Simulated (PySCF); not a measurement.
The aim was a calculation of C, charge -1, quartet (in this run its highest filled SCF level lies above zero, so its values depend strongly on the basis, on diffuse functions most of all) with PBE0/6-31G, TDA (PySCF).

Here is a job for PySCF.
```python
from pyscf import gto, scf, dft, tdscf

mol = gto.Mole()
mol.atom = '''
    C     0.000000    0.000000    0.000000
'''
mol.basis = '6-31g'
mol.charge = -1
mol.spin = 3
mol.verbose = 4
mol.build()

mf = dft.UKS(mol)
mf.xc = 'pbe0'
mf.kernel()
td = mf.TDDFT_TDA()
td.nstates = 5
td.kernel()
td.analyze()
```

It wrote (shortened):

```
initial guess = minao
damping factor = 0
level_shift factor = 0
DIIS = <class 'pyscf.scf.diis.CDIIS'>
diis_start_cycle = 1
diis_space = 8
diis_damp = 0
SCF conv_tol = 1e-09
SCF conv_tol_grad = None
SCF max_cycles = 50
direct_scf = True
direct_scf_tol = 1e-13
number electrons alpha = 5  beta = 2
XC library pyscf.dft.libxc version 7.1.2
    S. Lehtola, C. Steigemann, M. J. T. Oliveira, and M. A. L. Marques,  SoftwareX 7, 1–5 (2018)
XC functionals = pbe0
    C. Adamo and V. Barone,  J. Chem. Phys. 110, 6158 (1999)
    M. Ernzerhof and G. E. Scuseria,  J. Chem. Phys. 110, 5029 (1999)
radial grids:
    Treutler-Ahlrichs [JCP 102, 346 (1995); DOI:10.1063/1.469408] (M4) radial grids

becke partition: Becke, JCP 88, 2547 (1988); DOI:10.1063/1.454033
pruning grids: <function nwchem_prune>
grids dens level: 3
symmetrized grids: False
atomic radii adjust function: <function treutler_atomic_radii_adjust>
small_rho_cutoff = 0
Set gradient conv threshold to 3.16228e-05
tot grids = 14120
init E= -37.6500049103446

cycle= 1 E= -37.781019914806  delta_E= -0.131  |g|= 0.148  |ddm|= 0.843
cycle= 2 E= -37.7916798893504  delta_E= -0.0107  |g|= 0.0818  |ddm|= 0.352
cycle= 3 E= -37.7964940055505  delta_E= -0.00481  |g|= 0.00259  |ddm|= 0.123
cycle= 4 E= -37.7965008631454  delta_E= -6.86e-06  |g|= 0.000333  |ddm|= 0.00669
cycle= 5 E= -37.7965009761727  delta_E= -1.13e-07  |g|= 1.2e-05  |ddm|= 0.000972
cycle= 6 E= -37.7965009762917  delta_E= -1.19e-10  |g|= 4.66e-08  |ddm|= 2.68e-05
Extra cycle  E= -37.7965009762917  delta_E= 7.11e-15  |g|= 2.19e-08  |ddm|= 9.24e-08
converged SCF energy = -37.7965009762917  <S^2> = 3.7507521  2S+1 = 4.000376
Traceback (most recent call last):
  File "input.py", line 16, in <module>
  File "site-packages/pyscf/scf/hf.py", line 1813, in __getattr__
AttributeError: 'UKS' object has no attribute 'TDDFT_TDA'
```

Q: Why isn't this the intended calculation, and what should change?

A: The class name is misspelt. The run stops with an error: `AttributeError: 'UKS' object has no attribute 'TDDFT_TDA'`. Mend: TDA.
```diff
 mf.kernel()
-td = mf.TDDFT_TDA()
+td = mf.TDA()
 td.nstates = 5
```
The mended run converges to -37.79650 Eh.
